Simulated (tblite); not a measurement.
Species: C4H14N2OSi2.
Numbering: `[CH2:1]=[N:2][SiH2:3][Si@H:4]([O:5][CH3:6])[N:7]([CH3:8])[CH3:9]` (hydrogens: H10, H11 on C1; H12, H13 on Si3; H14 on Si4; H15, H16, H17 on C6; H18, H19, H20 on C8; H21, H22, H23 on C9)

Computed with GFN2-xTB (tblite), gas phase: L-BFGS steps from a force-field or distance-geometry start until the largest atomic force falls under 0.01 eV/Å.

Step 1: E = -791.2254 eV
```
atom  x, y, z in Å  |  force x, y, z in eV/Å
C1      3.7843   -1.2508    0.2503    2.669  -0.344   0.822
N2      2.6214   -1.1577   -0.1013   -2.403   0.653  -0.782
Si3     1.8787    0.4255   -0.1711    0.134   0.066  -0.066
Si4    -0.3542    0.4647   -0.1262    0.048  -0.067   0.791
O5     -0.7881    1.7389    0.8767    0.118  -0.858  -1.138
C6     -0.9315    2.9231    0.1316    0.087  -0.092   0.132
N7     -1.1618   -0.9299    0.4762   -0.479  -0.011  -0.422
C8     -2.5829   -0.6557    0.3317   -0.089   0.091  -0.183
C9     -0.8669   -2.2208   -0.1176   -0.250   0.041   0.300
H10     4.4128   -0.3755    0.5337   -0.028  -0.618  -0.026
H11     4.2432   -2.2444    0.2975    0.105   0.261   0.039
H12     2.3127    1.0503   -1.4350    0.184  -0.020   0.089
H13     2.3802    1.2602    0.9280    0.241   0.121  -0.079
H14    -0.8557    0.7790   -1.4992   -0.045  -0.078   0.108
H15    -0.6235    2.6817   -0.8952   -0.353   0.934   0.195
H16    -1.9869    3.2294    0.1931    0.403   0.126  -0.170
H17    -0.2643    3.6870    0.5415   -0.210  -0.009  -0.011
H18    -2.7494    0.3527    0.7137   -0.356  -0.375   0.297
H19    -3.1947   -1.4198    0.8429    0.225   0.454  -0.230
H20    -2.8100   -0.6068   -0.7490   -0.451  -0.348   0.306
H21    -1.5328   -2.9509    0.3454   -0.007  -0.106   0.062
H22     0.1517   -2.5145    0.1163    0.096   0.165  -0.317
H23    -1.0872   -2.2387   -1.2010    0.360   0.012   0.281
```

Step 2: E = -791.3524 eV
```
atom  x, y, z in Å  |  force x, y, z in eV/Å
C1      3.8043   -1.2592    0.2563   -0.442   0.336  -0.087
N2      2.6050   -1.1483   -0.1074    0.565   0.049   0.059
Si3     1.8852    0.4284   -0.1724   -0.252   0.204  -0.010
Si4    -0.3602    0.4626   -0.1050    0.717  -0.306  -0.239
O5     -0.7840    1.7161    0.8541   -0.199   0.211  -0.523
C6     -0.9300    2.9268    0.1347    0.066  -0.506   0.068
N7     -1.1703   -0.9235    0.4667   -0.387  -0.521  -0.134
C8     -2.5825   -0.6500    0.3256   -0.252  -0.213   0.080
C9     -0.8724   -2.2268   -0.1042    0.021   0.538  -0.336
H10     4.4136   -0.3842    0.5339    0.072  -0.476   0.026
H11     4.2453   -2.2386    0.2983    0.254  -0.221   0.050
H12     2.3159    1.0498   -1.4329    0.183   0.022   0.023
H13     2.3843    1.2621    0.9261    0.261   0.164  -0.049
H14    -0.8572    0.7778   -1.4986    0.037  -0.106   0.246
H15    -0.6303    2.6992   -0.8913   -0.264   0.812   0.017
H16    -1.9781    3.2316    0.1892    0.182   0.127  -0.060
H17    -0.2697    3.6856    0.5397   -0.018   0.094   0.184
H18    -2.7556    0.3432    0.7188   -0.370  -0.073   0.315
H19    -3.1913   -1.4123    0.8392    0.170   0.357  -0.173
H20    -2.8180   -0.6139   -0.7407   -0.495  -0.248  -0.063
H21    -1.5302   -2.9501    0.3440   -0.270  -0.373   0.294
H22     0.1526   -2.5111    0.1094    0.087   0.161  -0.198
H23    -1.0812   -2.2381   -1.2003    0.333  -0.033   0.509
```

Problem. Estimate the geometry and energy of step 3. (The exact step hangs on the optimiser's Hessian estimate; all steps are aligned on step 2, rigid shifts and turns removed.)

Solution. E = -791.4222 eV, largest force 0.777 eV/Å
```
atom  x, y, z in Å  |  force x, y, z in eV/Å
C1      3.8047   -1.2574    0.2571   -0.398   0.028  -0.117
N2      2.6076   -1.1442   -0.1087    0.460   0.068   0.042
Si3     1.8839    0.4324   -0.1730   -0.018   0.134   0.026
Si4    -0.3519    0.4573   -0.1008    0.412  -0.513  -0.414
O5     -0.7854    1.7109    0.8382   -0.217   0.233  -0.196
C6     -0.9285    2.9209    0.1368    0.040  -0.176   0.067
N7     -1.1791   -0.9287    0.4613   -0.118  -0.112  -0.010
C8     -2.5860   -0.6510    0.3245   -0.226  -0.050   0.000
C9     -0.8741   -2.2212   -0.1042   -0.014   0.055  -0.130
H10     4.4150   -0.3943    0.5344    0.184  -0.251   0.090
H11     4.2498   -2.2397    0.2994    0.166  -0.125   0.033
H12     2.3197    1.0499   -1.4318    0.175   0.041  -0.002
H13     2.3896    1.2651    0.9248    0.243   0.164  -0.057
H14    -0.8572    0.7758   -1.4949    0.082  -0.116   0.254
H15    -0.6366    2.7173   -0.8896   -0.168   0.671  -0.182
H16    -1.9722    3.2342    0.1869    0.079   0.115  -0.007
H17    -0.2720    3.6865    0.5417   -0.017   0.016   0.209
H18    -2.7632    0.3386    0.7252   -0.321  -0.046   0.259
H19    -3.1876   -1.4043    0.8354   -0.026   0.090  -0.007
H20    -2.8281   -0.6200   -0.7386   -0.491  -0.187  -0.133
H21    -1.5332   -2.9553    0.3477   -0.086  -0.196   0.164
H22     0.1541   -2.5074    0.1040    0.018   0.195  -0.148
H23    -1.0741   -2.2384   -1.1927    0.239  -0.039   0.259
```

The energy changes by -0.0697 eV. The first-order estimate −F·Δx gives -0.0874 eV and the mean of the old and new forces, exact on a quadratic surface, -0.0696 eV. The step makes an angle of 33° with the force vector and moves no atom by more than 0.019 Å.

What follows is the cost of the whole relaxation. Hardware: Arm Neoverse V2, one thread, no GPU, shared host. Cost: 1.6 s wall.
